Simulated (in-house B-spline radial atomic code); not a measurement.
# RPA and G0W0 on HSE06: the moscovium ion Mc³⁺

Configuration [Rn] 5f14 6d10 7s2, mean-field start HSE06. Computed with an all-electron radial atomic-structure program (B-spline basis): all electrons, scalar-relativistic (spin-free one-electron X2C), finite nucleus, each spin shell either full or empty, empty states to l = 9 with an (l + 1/2)⁻⁴ tail; G0W0 by contour deformation at full frequency.

The configuration is carried over from the isoelectronic series.

Without the two-electron picture change, the correlation of inner shells comes somewhat too large for so heavy an element.

Command:
```bash
python run_gw.py task.json out
```
Settings (radii: box in bohr, nucleus in fm):
```
Z                        115
electrons                112
configuration            [Rn] 5f14 6d10 7s2
hamiltonian              x2c
method                   hse06
lmax                     9
rms_radius               6.10357
spin_polarised           False
box_radius               14.14
intervals                67
ion_configuration        [Rn] 5f14 6d10 7s1
```

Cost of the run: 39 s on 1 thread of Arm Neoverse N1 (shared host).

Energies (hartree):

```tsv
term	value
mean-field total	-50564.76310
Hartree-Fock functional on these orbitals	-50548.56730
direct second order	-12.457
second-order exchange	2.9765
SOSEX correction	2.8268
```

Question: What is the RPA correlation energy, and what remains with SOSEX?

Answer: RPA gives -11.029 hartree (-2.68 eV per electron); RPA + SOSEX gives -8.2017, and the second-order doubles -9.4809 hartree (no singles). SOSEX takes back 26 % of the RPA value.

Quasi-particle levels (eV):

```json
{"level": "7s", "occupied": "yes", "mean field": "-43.77", "Σx - vxc": "-3.19", "Σc": "?", "QP weight": "?", "G0W0": "?"}
{"level": "6d", "occupied": "yes", "mean field": "-48.97", "Σx - vxc": "-5.49", "Σc": "-0.40", "QP weight": "0.943", "G0W0": "-54.86"}
{"level": "7p", "occupied": "no", "mean field": "-25.461", "Σx - vxc": "4.20", "Σc": "-1.29", "QP weight": "0.971", "G0W0": "-22.551"}
```

G0W0 = mean field + (Σx - vxc) + Σc, with Σc (partial-wave tail included) taken at the quasi-particle energy. Only the outer levels were computed. Levels of low weight are left out.

Question: Where does G0W0 put 7s?

Answer: At -48.87 eV, with Σc = -1.92 eV and a quasi-particle weight of 0.959.

Question: What does it cost to remove one electron (to [Rn] 5f14 6d10 7s1) by differences of total energies, each species on its own start (correlation terms add to the Hartree-Fock functional)?

Answer: HSE06 48.02 eV, Hartree-Fock functional 46.37 eV, + RPA 48.72 eV, + RPA + SOSEX 48.26 eV, + second order 49.91 eV.
